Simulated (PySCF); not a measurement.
Structure elucidation problem

An unknown has the formula C7H10. Its calculated NMR data are:

¹H NMR (400 MHz, computed): δ 6.40 (ddt, J = 19.4, 12.8, 1.1 Hz, 1H), 6.27 (m, 1H), 6.13 (m, 1H), 5.71 (dd, J = 19.4, 2.0 Hz, 1H), 5.45 (dtd, J = 12.8, 1.7, 1.0 Hz, 1H), 5.20 (sept, J = 1.3 Hz, 1H), 5.16 (d of sext, J = 1.9, 1.1 Hz, 1H), 1.87 (m, 3H).

¹³C{¹H} NMR (computed): δ 154.8 (C), 148.3 (CH), 141.0 (CH), 139.7 (CH), 127.2 (CH2), 127.0 (CH2), 21.1 (CH3).

Computational details: PBE0-D3(BJ)/def2-SVP structure, J: B3LYP/pcJ-1 (without the spin–dipole term), NMR shieldings at CAM-B3LYP/pcSseg-1/GIAO, in PySCF 2.14.0 with density-fitted response routines (one conformer, relativity neglected, equivalent nuclei averaged, no solvent).

References, each an isolated molecule treated in the same way: TMS for ¹H, ¹³C.

Q: Which of these isomers gave the spectra?
A. CC1=CCC=CC1
B. C=C1C=C1CCC
C. C=CC(=C)/C=C/C
D. C=CC(C=C)=CC

A: C. 

- Rings plus π bonds: 3 (no ring in the answer).
- 7 carbon signals for 7 carbons: no two carbons are equivalent.
- Carbon types of the structure: 1 × C, 3 × CH, 2 × CH2, 1 × CH3, which accounts for all hydrogens.
- δC 154.8: fully substituted alkene carbon; as expected for a trigonal carbon in a double bond.
- δC 148.3, 141.0, 139.7: alkene CH; an sp2 carbon of a C=C bond.
- δC 127.2, 127.0: terminal =CH2 carbon; as expected for a trigonal carbon in a double bond.
- δH 5.71, 5.45, 5.20, 5.16: hydrogen on a terminal =CH2 carbon; attached to an sp2 carbon and in the plane of the double bond.
- δH 1.87: hydrogen on an allylic methyl carbon; allylic position.
- The protons at 5.71 and 6.40 share a coupling of 19.4 Hz (vicinal, trans across C=C).
- The protons at 5.45 and 6.40 share a coupling of 12.8 Hz (vicinal, cis across C=C).

The others: C=CC(C=C)=CC has carbons computed at 150.4, 147.5, 142.7, 138.1, 125.1, 123.7, 15.3; C=C1C=C1CCC would give 6 signals for carbon-bound and other non-exchanging H, not 8; CC1=CCC=CC1 would give 6 signals for carbon-bound and other non-exchanging H, not 8.

Multiplet labels drop couplings under 1 Hz and merge nearly equal ones. Unscaled 3J(H,H) at this level run about 10 % above measured values. Shifts are as computed, not scaled to solution data. Of 1211 compounds with measured shifts, 218 miss one by over three times the rms of a fit or turn the order of signals round; such compounds aren't used in these exercises.

Wall times with 17 atoms in the input: CAM-B3LYP/pcSseg-1 NMR shielding (4 runs), 21 to 30 s each; B3LYP/pcJ-1 indirect spin-spin coupling, 86 s. They ran on one thread (processor not recorded). Each time covers all that its run computed.
